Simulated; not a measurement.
Energy difference R1 + R2 → 2 P1, each structure at its B3LYP-D3(BJ)/def2-SVP stationary point, reached from a drawn start (curvature not checked).
R1, F6W (SMILES [F][W]([F])([F])([F])([F])[F]) (charge 0, multiplicity 1):
| atom | x (Å) | y (Å) | z (Å) |
|---|---|---|---|
| W | 0.0000 | 0.0000 | 0.0000 |
| F | 1.6816 | -0.6731 | 0.3749 |
| F | -0.4502 | -0.1270 | 1.7896 |
| F | -0.6254 | -1.7183 | -0.2792 |
| F | 0.6253 | 1.7182 | 0.2796 |
| F | 0.4502 | 0.1273 | -1.7896 |
| F | -1.6816 | 0.6730 | -0.3755 |
R2, F2O2W (SMILES [O][W]([O])([F])[F]) (charge 0, multiplicity 1):
```xyz
5

W     -0.00308     0.00797     0.00455
O     -0.96976    -1.20489    -0.70042
O      1.61241    -0.46631    -0.25576
F     -0.33041     0.04602     1.84178
F     -0.30927     1.61720    -0.89024
```
P1, F4OW (SMILES [O][W]([F])([F])([F])[F]) (charge 0, multiplicity 1):
```xyz
6

W      0.014     0.041     0.000
O      0.571     1.629     0.016
F      1.300    -0.915    -0.950
F      0.742    -0.744     1.525
F     -1.592     0.080     0.942
F     -1.035    -0.091    -1.533
```

P less R. No zero-point or thermal terms; singlets are restricted closed shells; no spin–orbit coupling. The spin states of the d-block species are the ones drawn and need not be the lowest.

Cores are frozen in the correlated methods. CBS(a, b) extrapolates the correlation energy as X⁻³ and adds the Hartree–Fock energy of set b.

Programs: an electronic-structure code with Gaussian orbitals. Each number belongs to the level named beside it. Elements past Kr take the def2 small-core potentials, without spin–orbit coupling.

Task: Estimate the reaction energy that MP2/CBS(def2-TZVPP, def2-QZVPP) + ΔCCSD(T)/def2-TZVPP returns for this input.

Result: -80 kJ/mol

Task: Estimate the reaction energy that SCS-MP2/def2-TZVPP returns for this input.

Result: -87 kJ/mol

Task: Predict the reaction energy from CCSD/def2-TZVPP.

Result: -85 kJ/mol
